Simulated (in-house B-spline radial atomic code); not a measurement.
Stripping neptunium of all its electrons. The total binding energy is the sum of the 93 successive ionisation energies. Configuration: [Rn] (5f5/2)4 (6d3/2)1 7s2. Computed with an all-electron radial atomic-structure program (B-spline basis): Dirac-Hartree-Fock, average of the jj configuration, Fermi nucleus of rms radius 5.74355 fm.

Dirac-Coulomb total energy: -28846.9500 hartree. First-order corrections (hartree): Breit 38.06, self-energy 35.51, vacuum polarisation -8.52, recoil 0.0378.

Problem. What total binding energy follows, and how does it compare with the sum of NIST's ionisation energies?

Solution. 783194 eV from the corrected total, against 783005 ± 860 eV from NIST's table (measured, semi-empirical and theoretical entries, uncertainties added in quadrature). The difference, -189 eV, is within about twice the table's uncertainty, so it can't show the correlation energy.

Problem. What share of the binding belongs to the last two electrons?

Solution. 34 % by NIST's values (268113.0 eV).

Run time: the run behind this took 1.8 s (wall time) on one thread (processor not recorded).
